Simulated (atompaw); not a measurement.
# americium: PAW (atompaw) pseudisation with PBEsol, scalar-relativistic reference atom.

Am (Z = 95), PAW, made with atompaw 4.2.0.5 (PBEsol, scalar-relativistic). Core [Xe] 4f14, reference 5d10 5f6 6s2 6p6 6d0 7s0 7p0 (charge +3). Waves: 6s (bound): rc 1.80 bohr; 7s (bound, empty): rc 2.55 bohr; 6p (bound): rc 2.40 bohr; 7p (bound, empty): rc 2.55 bohr; 5d (bound): rc 0.95 bohr; 6d (bound, empty): rc 2.55 bohr; 5f (bound): rc 1.80 bohr; 5f channel at -1.75 Ry: rc 2.55 bohr. Local part: troulliermartins scheme with l = 4 at 0 Ry, radius 2.35 bohr. Core correction: smooth core density matched at 2.30 bohr. Augmentation charge: gaussian compensation charge, radius 2.05 bohr; PAW radius 2.55 bohr; waves and projectors: custom polynom2 7 10 vanderbiltortho.

All-electron outer shells of the reference configuration (PBEsol, scalar-relativistic, ld1.x):

```json
{"shell": "5s", "level (eV)": "-381.60", "outermost node (bohr)": "0.35", "outermost maximum (bohr)": "0.60"}
{"shell": "5p", "level (eV)": "-261.04", "outermost node (bohr)": "0.39", "outermost maximum (bohr)": "0.67"}
{"shell": "5d", "level (eV)": "-139.30", "outermost node (bohr)": "0.41", "outermost maximum (bohr)": "0.75"}
{"shell": "6s", "level (eV)": "-77.84", "outermost node (bohr)": "0.73", "outermost maximum (bohr)": "1.26"}
{"shell": "6p", "level (eV)": "-48.77", "outermost node (bohr)": "0.83", "outermost maximum (bohr)": "1.50"}
{"shell": "5f", "level (eV)": "-29.58", "outermost node (bohr)": "0.41", "outermost maximum (bohr)": "0.95"}
{"shell": "6d", "level (eV)": "-22.92", "outermost node (bohr)": "1.00", "outermost maximum (bohr)": "2.08"}
{"shell": "7s", "level (eV)": "-22.78", "outermost node (bohr)": "1.61", "outermost maximum (bohr)": "2.88"}
{"shell": "7p", "level (eV)": "-16.30", "outermost node (bohr)": "1.98", "outermost maximum (bohr)": "3.61"}
```

**Question.** Does the generator finish with these settings?

**Answer.** No. atompaw 4.2.0.5 stopped with "atompaw: The overlap operator has at least one negative eigenvalue!": the overlap operator built from these waves and projectors is not positive definite.

Run time: the atompaw run behind this lasted 8 s of wall time on one thread (processor not recorded).
